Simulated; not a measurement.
```yaml
crystal:
  periodic: [false, false, false]
  atoms:
    - {symbol: P, position_ang: [-1.404728, -1.404138, 1.107039]}
    - {symbol: P, position_ang: [1.578482, -1.574534, -1.404593]}
    - {symbol: P, position_ang: [-1.577247, 1.571479, -1.407521]}
    - {symbol: P, position_ang: [1.402216, 1.405277, 1.108058]}
    - {symbol: In, position_ang: [-3.200838, -0.151214, -0.242371]}
    - {symbol: In, position_ang: [-0.151757, -3.196232, -0.247690]}
    - {symbol: In, position_ang: [-0.000327, -0.001042, 2.793798]}
    - {symbol: In, position_ang: [3.198518, 0.153831, -0.242482]}
    - {symbol: In, position_ang: [0.148675, 3.195879, -0.248295]}
    - {symbol: H, position_ang: [-2.207322, -2.209979, 1.965905]}
    - {symbol: H, position_ang: [0.896027, -0.888847, -2.445650]}
    - {symbol: H, position_ang: [2.390415, -2.383478, -2.247331]}
    - {symbol: H, position_ang: [-2.385091, 2.378258, -2.256159]}
    - {symbol: H, position_ang: [-0.888847, 0.883973, -2.443369]}
    - {symbol: H, position_ang: [2.204235, 2.210453, 1.967989]}
    - {symbol: H, position_ang: [-3.853273, -1.134016, -1.526851]}
    - {symbol: H, position_ang: [-4.225077, 0.822136, 0.775302]}
    - {symbol: H, position_ang: [-1.131696, -3.842684, -1.537326]}
    - {symbol: H, position_ang: [0.819770, -4.225977, 0.766348]}
    - {symbol: H, position_ang: [1.080755, -1.077764, 3.637485]}
    - {symbol: H, position_ang: [-1.077692, 1.076467, 3.641187]}
    - {symbol: H, position_ang: [4.224539, -0.815764, 0.777007]}
    - {symbol: H, position_ang: [3.851222, 1.137199, -1.526583]}
    - {symbol: H, position_ang: [-0.823732, 4.222355, 0.767991]}
    - {symbol: H, position_ang: [1.132773, 3.848359, -1.531877]}
basis:
  gaussian: {orbitals: def2-TZVPD, initial_orbitals: start.molden}
total_charge: -1
hamiltonian: {xc: pbe0, dispersion: d4}
scf: {omitted_lower_state_checks: [starts]}
output: {orbitals: {seedname: orbitals}}
```

The file start.molden holds the orbitals of an earlier run on this structure, at another level or in another basis.

```sh
$ dft run in.yaml --threads 4 --pin off --events-out ev --progress --plain --max-ram 6963MiB
```

Question: Does this run fit into the memory that it is given?

Answer: No. It has 596 basis functions, and the program plans for 12 GiB where 7 GiB are given.

Timing: the PBE0-D4/def2-TZVPD single point behind this (25 atoms in its input) lasted 6 s of wall time on 4 threads of Arm Neoverse V2. The host was shared, and the program was a development build.
